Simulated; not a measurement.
Values are calculated unless marked as measured or tabulated.
Species: Cn. Configuration: [Rn] 5f14 6d10 7s2 (a chosen configuration; the ground configuration is not known).

Code: a radial shooting solver on a logarithmic mesh with Libxc functionals. Model: non-relativistic Kohn-Sham, PBE, spin-polarised, spherical densities, point nucleus; relativity is left out, which matters for an element this heavy.

Energy parts (eV):
part                       energy
total                 -1114117.33
kinetic                1113934.94
electron-nucleus      -2640850.04
Hartree                 429140.69
exchange-correlation    -16342.92

Orbitals (lengths in bohr, moments of r in powers of bohr):
| orbital | occ. | eigenvalue (eV) | <r> |
|---|---|---|---|
| 1s | 2 | -151137.3 | 0.01348 |
| 2s | 2 | -27285.65 | 0.05603 |
| 2p | 6 | -26569.12 | 0.04714 |
| 3s | 2 | -7348.954 | 0.1374 |
| 3p | 6 | -6982.884 | 0.1297 |
| 3d | 10 | -6298.375 | 0.1116 |
| 4s | 2 | -2069.938 | 0.2836 |
| 4p | 6 | -1889.362 | 0.2804 |
| 4d | 10 | -1549.723 | 0.2714 |
| 4f | 14 | -1070.875 | 0.2498 |
| 5s | 2 | -503.3141 | 0.5540 |
| 5p | 6 | -424.1813 | 0.5669 |
| 5d | 10 | -280.2341 | 0.5975 |
| 5f | 14 | -95.8822 | 0.6798 |
| 6s | 2 | -78.6297 | 1.164 |
| 6p | 6 | -52.5686 | 1.264 |
| 6d | 10 | -12.3252 | 1.664 |
| 7s | 2 | -4.8530 | 3.397 |

The highest occupied level is 7s at -4.853 eV. Virial ratio -V/T = 2.00016.

Timing: the calculation behind this took 0.54 s of wall time on one thread (processor not recorded).
